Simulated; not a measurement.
Consider the formal exchange of groups at a C–In bond: `[CH3][In]([OH])[Cl]` + `Cc1cccnc1` → `Cc1ccncc1C` + `[OH][InH][Cl]`.

Computed with an electronic-structure code on PBE0-D4/def2-TZVP structures; ΔE is electronic, products minus reactants. CCSD(T)/CBS is the MP2 limit (def2-TZVPP, def2-QZVPP) plus CCSD(T) − MP2 in def2-TZVPP, frozen cores. Functionals use def2-TZVPP. Elements past krypton have def2 core potentials. For In outer-core shells are correlated without core-valence functions, which leaves a few kJ/mol of doubt a bond. One conformer a species, not always the lowest.

| level | ΔE (kJ/mol) | difference from CCSD(T)/CBS |
| --- | --- | --- |
| BLYP-D4 | 10.2 | -4.2 |
| r2SCANh-D4 | 6.4 | -8.0 |
| CAM-B3LYP-D4 | 5.7 | -8.7 |
| ωB97X-V | 5.7 | -8.7 |
| ωB97M-V | 7.3 | -7.1 |
| B2PLYP | 14.8 | 0.4 |
| PBE-QIDH | 8.9 | -5.5 |
| BLYP | 19.3 | 4.9 |
| BHLYP | 10.9 | -3.5 |
| LC-ωPBE | 6.8 | -7.6 |
| RPA@PBE/def2-TZVPP | 12.5 | -1.9 |
| MP2/def2-SVP | 0.6 | -13.8 |
| HF/def2-TZVPP | 9.3 | -5.1 |
| HF/def2-QZVPP | 9.6 | -4.8 |
| MP2/def2-QZVPP | 16.5 | 2.1 |
| CCSD/CBS(def2) | 14.4 | 0.0 |
| CCSD(T)/CBS | 14.4 | 0 |

Largest T1 diagnostic among the species: 0.015.

At CCSD(T), def2-SVP lies −14.5 kJ/mol from the extrapolated value and def2-TZVPP −1.9 kJ/mol. Leaving LDA and LC-ωPBE aside and taking each functional with its dispersion term where it has one, the values, not all of them listed here, spread over 17.5 kJ/mol, from B97M-V to B2PLYP. LDA lies −17.2 kJ/mol from PBE without D4.

CCSD(T)/CBS has its own doubt, a few kJ/mol and more with outer-core shells, so smaller differences from it don't rank the levels.

Wall times of runs on species here (5 to 17 atoms): PBE0-D4/def2-TZVPP single point (4 runs), 1 to 16 s each on 2 to 4 threads, plus one NVIDIA H100 GPU for 2 of the runs; PBE0-D4/def2-TZVP vibrational analysis (3 runs), 39 s to 2.9 min each on 2 to 4 threads, plus one NVIDIA H100 GPU for one of the runs. They ran on AMD EPYC 7R13 or AMD EPYC 9R45 (where recorded). Some hosts and some GPUs were shared, so the times are rough. The program was a development build.
